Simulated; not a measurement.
## Molecular dynamics of ClH$_{3}$Sn

Input:

```yaml
crystal:
  periodic: [false, false, false]
  atoms:
    - { symbol: Sn, position_ang: [0.010905, -0.004083, -0.047457] }
    - { symbol: Cl, position_ang: [-0.01722, 0.008016, 2.292046] }
    - { symbol: H, position_ang: [1.60418, 0.082054, -0.632271] }
    - { symbol: H, position_ang: [-0.922668, 1.395229, -0.21472] }
    - { symbol: H, position_ang: [-0.995035, -1.377735, -0.333907] }
basis:
  gaussian: { orbitals: def2-SVP }
hamiltonian:
  xc: b3lyp
  dispersion: d4
md:
  timestep: 0.5
  n_steps: 150
  ensemble: nvt_nose_hoover
  temperature: 300.0
  initial_velocities: maxwell_boltzmann
  seed: 513671
  nose_hoover: { tau: 1.0, chain_length: 1 }
```

Run as:

```bash
$ dft run input.yaml --threads 1 --pin off --max-ram 2048MiB --backend cpu --events-out ev --progress --plain --runs-dir out
```

It goes on from the last frame of an earlier run, with new velocities.

Output, in part (step lines, the closing report, with atoms numbered from 0):

```
md step     0: t =     0.00 fs  T =   300.0 K  F+E_penalty+E_count = -18401.79656986 eV  E_kin = 0.116334 eV  conserved = -18401.68023586 eV  (21 SCF iters)
md step     1: t =     0.50 fs  T =   327.3 K  F+E_penalty+E_count = -18401.80793897 eV  E_kin = 0.126912 eV  conserved = -18401.68026003 eV  (25 SCF iters)
md step     2: t =     1.00 fs  T =   331.5 K  F+E_penalty+E_count = -18401.81569502 eV  E_kin = 0.128552 eV  conserved = -18401.68024972 eV  (25 SCF iters)
md step     3: t =     1.50 fs  T =   311.8 K  F+E_penalty+E_count = -18401.82002029 eV  E_kin = 0.120912 eV  conserved = -18401.68021578 eV  (25 SCF iters)
md step     4: t =     2.00 fs  T =   282.7 K  F+E_penalty+E_count = -18401.82179981 eV  E_kin = 0.109607 eV  conserved = -18401.68017055 eV  (25 SCF iters)
md step     5: t =     2.50 fs  T =   260.4 K  F+E_penalty+E_count = -18401.82216841 eV  E_kin = 0.100988 eV  conserved = -18401.68012305 eV  (25 SCF iters)
md step     6: t =     3.00 fs  T =   254.7 K  F+E_penalty+E_count = -18401.82211840 eV  E_kin = 0.098768 eV  conserved = -18401.68007827 eV  (25 SCF iters)
md step     7: t =     3.50 fs  T =   268.7 K  F+E_penalty+E_count = -18401.82240063 eV  E_kin = 0.104215 eV  conserved = -18401.68003875 eV  (25 SCF iters)
[... lines left out ...]
Total energy: -18401.81016859 eV, -676.2540505009 hartree
Atom 0 at     0.006553    -0.003826    -0.045402 Å, force    -0.345305    -0.149245    -0.536457 eV/Å
Atom 1 at    -0.011967     0.008435     2.305935 Å, force     0.226264    -0.114926     0.260061 eV/Å
Atom 2 at     1.470598     0.032147    -0.880381 Å, force     0.732349    -0.021724     0.183278 eV/Å
Atom 3 at    -0.722155     1.471439    -0.428960 Å, force    -0.395231     0.221866    -0.084931 eV/Å
Atom 4 at    -0.734199    -1.449034    -0.602034 Å, force    -0.218078     0.064030     0.178049 eV/Å
Dipole moment:     0.003899    -0.014652    -0.408852 e Å
```

The steps, from the saved trajectory:

```json
{"time (fs)": "0", "T (K)": "300", "potential energy less start (eV)": "0.000", "conserved less start (meV/atom)": "0.00"}
{"time (fs)": "2.5", "T (K)": "260", "potential energy less start (eV)": "-0.026", "conserved less start (meV/atom)": "0.02"}
{"time (fs)": "5", "T (K)": "362", "potential energy less start (eV)": "-0.034", "conserved less start (meV/atom)": "0.05"}
{"time (fs)": "7.5", "T (K)": "261", "potential energy less start (eV)": "-0.074", "conserved less start (meV/atom)": "0.03"}
{"time (fs)": "10", "T (K)": "317", "potential energy less start (eV)": "-0.119", "conserved less start (meV/atom)": "-0.01"}
{"time (fs)": "12.5", "T (K)": "270", "potential energy less start (eV)": "-0.116", "conserved less start (meV/atom)": "0.00"}
{"time (fs)": "15", "T (K)": "320", "potential energy less start (eV)": "-0.089", "conserved less start (meV/atom)": "0.05"}
{"time (fs)": "17.5", "T (K)": "305", "potential energy less start (eV)": "-0.102", "conserved less start (meV/atom)": "0.00"}
{"time (fs)": "20", "T (K)": "265", "potential energy less start (eV)": "-0.097", "conserved less start (meV/atom)": "0.00"}
{"time (fs)": "22.5", "T (K)": "344", "potential energy less start (eV)": "-0.055", "conserved less start (meV/atom)": "0.04"}
{"time (fs)": "25", "T (K)": "274", "potential energy less start (eV)": "-0.030", "conserved less start (meV/atom)": "0.06"}
{"time (fs)": "27.5", "T (K)": "324", "potential energy less start (eV)": "-0.051", "conserved less start (meV/atom)": "0.01"}
{"time (fs)": "30", "T (K)": "262", "potential energy less start (eV)": "-0.048", "conserved less start (meV/atom)": "-0.01"}
{"time (fs)": "32.5", "T (K)": "310", "potential energy less start (eV)": "0.019", "conserved less start (meV/atom)": "0.09"}
{"time (fs)": "35", "T (K)": "353", "potential energy less start (eV)": "0.039", "conserved less start (meV/atom)": "0.09"}
{"time (fs)": "37.5", "T (K)": "239", "potential energy less start (eV)": "0.012", "conserved less start (meV/atom)": "0.00"}
{"time (fs)": "40", "T (K)": "347", "potential energy less start (eV)": "0.039", "conserved less start (meV/atom)": "0.05"}
{"time (fs)": "42.5", "T (K)": "277", "potential energy less start (eV)": "0.088", "conserved less start (meV/atom)": "0.12"}
{"time (fs)": "45", "T (K)": "322", "potential energy less start (eV)": "0.047", "conserved less start (meV/atom)": "0.10"}
{"time (fs)": "47.5", "T (K)": "292", "potential energy less start (eV)": "-0.032", "conserved less start (meV/atom)": "0.02"}
{"time (fs)": "50", "T (K)": "264", "potential energy less start (eV)": "-0.066", "conserved less start (meV/atom)": "0.00"}
{"time (fs)": "52.5", "T (K)": "357", "potential energy less start (eV)": "-0.059", "conserved less start (meV/atom)": "0.06"}
{"time (fs)": "55", "T (K)": "259", "potential energy less start (eV)": "-0.095", "conserved less start (meV/atom)": "0.03"}
{"time (fs)": "57.5", "T (K)": "320", "potential energy less start (eV)": "-0.126", "conserved less start (meV/atom)": "-0.02"}
{"time (fs)": "60", "T (K)": "264", "potential energy less start (eV)": "-0.098", "conserved less start (meV/atom)": "0.02"}
{"time (fs)": "62.5", "T (K)": "335", "potential energy less start (eV)": "-0.054", "conserved less start (meV/atom)": "0.06"}
{"time (fs)": "65", "T (K)": "299", "potential energy less start (eV)": "-0.051", "conserved less start (meV/atom)": "0.03"}
{"time (fs)": "67.5", "T (K)": "267", "potential energy less start (eV)": "-0.051", "conserved less start (meV/atom)": "0.00"}
{"time (fs)": "70", "T (K)": "329", "potential energy less start (eV)": "0.003", "conserved less start (meV/atom)": "0.06"}
{"time (fs)": "72.5", "T (K)": "289", "potential energy less start (eV)": "0.046", "conserved less start (meV/atom)": "0.13"}
{"time (fs)": "75", "T (K)": "316", "potential energy less start (eV)": "-0.013", "conserved less start (meV/atom)": "0.02"}
```

The run went to its last step. The conserved energy stayed within 0.14 meV per atom of its start (net change 0.022 meV per atom), so the integration is sound. A run of 0.075 ps of so small a system gives no equilibrium averages.

The same pairs are bonded in the first frame and the last. Pairs count as bonded within 1.25 times the sum of covalent radii (0.12 Å more for H–H).

Last frame:

```xyz
5
Properties=species:S:1:pos:R:3
Sn 0.007 -0.004 -0.045
Cl -0.012 0.008 2.306
H 1.471 0.032 -0.880
H -0.722 1.471 -0.429
H -0.734 -1.449 -0.602
```

Run time: 4.6 min on 1 thread of Arm Neoverse V1 (shared host), peak memory 0.11 GiB.
